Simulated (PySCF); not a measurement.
The scaffold silaethenyl-X carries different groups X. Isolated molecules, 0 K electronic values unless said otherwise. One relaxed conformer stands for each flexible species; it need not be the lowest. Strings in code marks are SMILES.

The four lowest singlet excitations (Tamm–Dancoff). Calculation: PBE0-D3(BJ)/def2-TZVP in PySCF. Excitations are Tamm–Dancoff values on a coarser integration grid. The basis has no diffuse functions, so Rydberg states are missing or too high.

```tsv
state	energy (eV)	wavelength (nm)	oscillator strength
S1	4.74	262	0.012
S2	5.27	235	0.260
S3	5.47	227	0.000
S4	6.20	200	0.019
```

Problem. Say which member gives these states.
A. `C=[SiH]OC` (C–Si–O–C torsion 0°)
B. `C=[SiH]SC` (C–Si–S–C torsion 0°)
C. `C=[SiH]CF` (C–Si–C–F torsion 128°)
D. `C=[SiH]C1CC1` (C–Si–C–C torsion 0°)

Solution. B, `C=[SiH]SC` (C–Si–S–C torsion 0°)
